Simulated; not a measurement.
An input meant for GaCl3⁺ (charge 1, doublet).

```yaml
crystal:
  periodic: [false, false, false]
  atoms:
    - {symbol: Ga, position_ang: [-0.000073, 0.000129, -0.000058]}
    - {symbol: Cl, position_ang: [4.665633, -0.059789, 0.028168]}
    - {symbol: Cl, position_ang: [-2.281174, 4.070553, -0.037274]}
    - {symbol: Cl, position_ang: [-2.384364, -4.010915, 0.009163]}
basis:
  gaussian: {orbitals: def2-mTZVPP}
total_charge: 1
magnetization: {spin_polarized: true, initial_magnetization: 1}
hamiltonian: {xc: {name: RPBE}, dispersion: d3bjatm, pseudopotentials: {relativity: none}}
scf: {lower_state_search: off}
```

```sh
$ dft run in.yaml --threads 4 --pin off --events-out ev --progress --plain --max-ram 3916MiB
```

It prints (some lines left out):

```
Functional definition: RPBE
  name "RPBE"
  cite "Hammer, Hansen & Nørskov, Phys. Rev. B 59, 7413 (1999) doi:10.1103/PhysRevB.59.7413"
  cite "Perdew, Burke & Ernzerhof, Phys. Rev. Lett. 77, 3865 (1996) doi:10.1103/PhysRevLett.77.3865"
  parameter kappa = 0.804
  parameter beta = 0.06672455060314922
  exchange = rpbe_x(kappa = kappa, mu = beta*pi^2/3)
  correlation = pbe_c(beta = beta)
these checks for a lower state are left out or cut short: stability, starts, cluster_reference, orbital_swaps, neighbouring_geometries, increment
1161 factors; their error is unknown
mean field evaluation 1: about -89891.4116 eV, gradient 4.9e1 eV
mean field evaluation 2: about -89378.0069 eV, gradient 1.7e2 eV
mean field evaluation 4: about -89745.9715 eV, gradient 6.8e1 eV
mean field evaluation 8: about -89928.2728 eV, gradient 4.7e0 eV
mean field evaluation 16: about -89928.9618 eV, gradient 1.1e-1 eV
mean field evaluation 32: about -89928.9459 eV, gradient 3.8e-4 eV
mean field -89928.94589381 eV, -3304.8278055685 hartree, gradient 8.7e-7 eV, S^2 1.757557; 0 other end points of the search recorded, 0 dependent functions left out
reference -89928.94595224 eV, -3304.8278077158 hartree; 41, 40 occupied and 76, 77 virtual orbitals, 1161 factors
Total energy: -89929.00190307 eV, -3304.8298638709 hartree
Checks for a lower state left out: stability, starts, cluster_reference, orbital_swaps, neighbouring_geometries, increment
```

In this input the geometry is stretched to more than twice its size. The calculation finished and met its thresholds. The result belongs to that input, not to the species as meant.

The charge 1 doublet is spin-contaminated (final ⟨S²⟩ up to 1.76, 0.75 for a pure state).

The run behind this (4 atoms in its input) needed 8 s on 4 threads of Arm Neoverse V2. The host was shared, so the time is rough. The program was a development build.
